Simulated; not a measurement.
The nuclear charge of neutral bohrium is varied continuously with 107 electrons held in [Rn] 5f14 6d5 7s2. Method: scalar-relativistic Kohn-Sham, PBE, spin-polarised, spherical densities, point nucleus; open shells are filled with parallel spins first (spin-orbit coupling, left out, can overturn this in heavy ions); computed with a radial shooting solver on a logarithmic mesh with Libxc functionals. By the Hellmann-Feynman theorem dE/dZ = E(electron-nucleus)/Z, the electronic potential at the nucleus. The scalar-relativistic energy here is not variational (the density holds large components alone), so the two differ by a part that grows with Z.

Z      E (hartree)  E(electron-nucleus)/Z (hartree)  HOMO  e(HOMO) (eV)  <r> HOMO (bohr)
106.8  -41360.6629                         -1020.49    6d        -3.559            2.244
106.9  -41464.8677                         -1022.43    6d        -4.396            2.210
107    -41569.2775                         -1024.38    6d        -5.260            2.178
107.1  -41673.8926                         -1026.34    6d        -6.151            2.148
107.2  -41778.7135                         -1028.29    6d        -7.066            2.119
107.3  -41883.7408                         -1030.26    6d        -8.006            2.093
107.4  -41988.9749                         -1032.22    6d        -8.969            2.067
107.5  -42094.4164                         -1034.19    7s        -9.853            2.812
107.6  -42200.0658                         -1036.17    7s       -10.702            2.780
107.7  -42305.9235                         -1038.15    7s       -11.569            2.749
107.8  -42411.9902                         -1040.14    7s       -12.451            2.719
107.9  -42518.2664                         -1042.13    7s       -13.350            2.690
108    -42624.7526                         -1044.12    7s       -14.265            2.663

The central difference of E at Z = 107 is -1045.124 hartree, to compare with the third column; the second derivative is -20.5 hartree.

Cost: 13 timed runs behind this needed 0.42 to 0.45 s of wall time each (median 0.43 s), on one thread (processor not recorded).
